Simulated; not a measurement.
`BBr` + `NC(=O)S` → `BNC(=O)S` + HBr at 700 K and 1 bar (ligand exchange at a B–Br bond).

Isolated molecules relaxed with PBE0-D4/def2-TZVP; ΔE leaves out vibrations. CBS: MP2 limit from def2 TZ/QZ plus the TZ coupled-cluster correction, frozen cores. For Br outer-core shells are correlated without core-valence functions, which leaves a few kJ/mol of doubt a bond. Scalar relativity is left out up to krypton. One conformer a species, not always the lowest.

| species | CCSD(T)/CBS energy (Eh) | H − E (kJ/mol) | S (J/(mol·K)) |
| --- | --- | --- | --- |
| `BBr` | -2599.32470 | 85.7 | 289.3 |
| `NC(=O)S` | -567.51398 | 174.0 | 376.6 |
| `BNC(=O)S` | -592.93396 | 220.3 | 420.9 |
| HBr | -2573.91920 | 36.5 | 223.7 |

H − E and S are ideal-gas, rigid-rotor, harmonic terms from PBE0-D4/def2-TZVP, for one conformer and one mirror image of each species. 1 Eh = 2625.50 kJ/mol, R = 8.31446 J/(mol·K).

Problem. By hand: ΔE, ΔH, ΔS and ΔG.

Solution. ΔE = (-592.93396) + (-2573.91920) − (-2599.32470) − (-567.51398) = -0.01448 Eh = -38.0 kJ/mol. Δ(H − E) = 220.3 + 36.5 − 85.7 − 174.0 = -2.9, so ΔH = -40.9 kJ/mol. ΔS = 420.9 + 223.7 − 289.3 − 376.6 = -21.3 J/(mol·K). ΔG = -40.9 − 700 × (-21.3)/1000 = -26.0 kJ/mol.

Problem. By hand: the equilibrium constant, and the temperature at which ΔG would vanish if ΔH and ΔS stayed fixed.

Solution. log₁₀ K = −ΔG/(RT ln 10) = 1.9. ΔG = 0 at ΔH/ΔS = 1920 K.

TΔS isn't small against ΔH here. A doubt of 5 kJ/mol in ΔE shifts log₁₀ K by 0.4 here. Other conformers and mirror images would add mixing entropy, several J/(mol·K) or more a flexible species. These are equilibria of isolated gas molecules and say nothing of rates. Largest T1 diagnostic: 0.016 (customary marks: 0.02 for closed shells, 0.045 for open ones).

Wall times of runs on species here (2 to 9 atoms): PBE0-D4/def2-TZVP relaxation (4 runs), 2.5 to 24 s each; PBE0-D4/def2-TZVP vibrational analysis (4 runs), 3.5 s to 1.7 min each. They ran on 2 threads of various AMD EPYC, Arm Neoverse and Intel Xeon processors (where recorded). Some hosts were shared, and the program was a development build.
